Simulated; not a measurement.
`O[SiH]([SiH3])O[SiH3]` + HCl → `O[SiH]([SiH3])Cl` + `O[SiH3]` at 500 K and 1 bar (ligand exchange at the Si–O bond).

Program: an electronic-structure code. Geometries: PBE0-D4/def2-TZVP. ΔE: electronic, gas phase. CCSD(T)/CBS adds triple-zeta CCSD(T) − MP2 to the extrapolated MP2 energy (def2 sets, frozen cores). This one scheme is used for every species. One conformer a species, not always the lowest.

```csv
species,CCSD(T)/CBS energy (Eh),H − E (kJ/mol),S (J/(mol·K))
`O[SiH]([SiH3])O[SiH3]`,-1022.52413,268.2,508.3
HCl,-460.38127,32.5,201.9
`O[SiH]([SiH3])Cl`,-1116.20942,177.0,416.8
`O[SiH3]`,-366.69042,127.4,292.9
```

H − E and S are ideal-gas, rigid-rotor, harmonic terms from PBE0-D4/def2-TZVP, for one conformer and one mirror image of each species. 1 Eh = 2625.50 kJ/mol, R = 8.31446 J/(mol·K).

Task: By hand: ΔE, ΔH, ΔS and ΔG.

Result: ΔE = (-1116.20942) + (-366.69042) − (-1022.52413) − (-460.38127) = 0.00556 Eh = 14.6 kJ/mol. Δ(H − E) = 177.0 + 127.4 − 268.2 − 32.5 = 3.7, so ΔH = 18.3 kJ/mol. ΔS = 416.8 + 292.9 − 508.3 − 201.9 = -0.5 J/(mol·K). ΔG = 18.3 − 500 × (-0.5)/1000 = 18.6 kJ/mol.

Task: By hand: the equilibrium constant, and the temperature at which ΔG would vanish if ΔH and ΔS stayed fixed.

Result: log₁₀ K = −ΔG/(RT ln 10) = -1.9. ΔH and −TΔS have one sign here, so there is no such temperature. One of them is within its doubt of zero, so this could turn.

The number of gas molecules stays the same, so ΔS is small and ΔH decides. A doubt of 5 kJ/mol in ΔE shifts log₁₀ K by 0.5 here. Other conformers and mirror images would add mixing entropy, several J/(mol·K) or more a flexible species. Modes under 60 cm⁻¹, often nearly free rotors, make the harmonic entropy too high. These are equilibria of isolated gas molecules and say nothing of rates. Largest T1 diagnostic: 0.013 (customary marks: 0.02 for closed shells, 0.045 for open ones).

Wall times of runs on species here (2 to 13 atoms): PBE0-D4/def2-TZVP relaxation (4 runs), 0.65 to 80 s each on 2 threads, plus one NVIDIA H100 GPU for one of the runs; PBE0-D4/def2-TZVP vibrational analysis (4 runs), 1.5 s to 3.2 min each on 2 threads, plus one NVIDIA H100 GPU for one of the runs. The processor wasn't recorded. Some GPUs were shared with other jobs. The program was a development build.
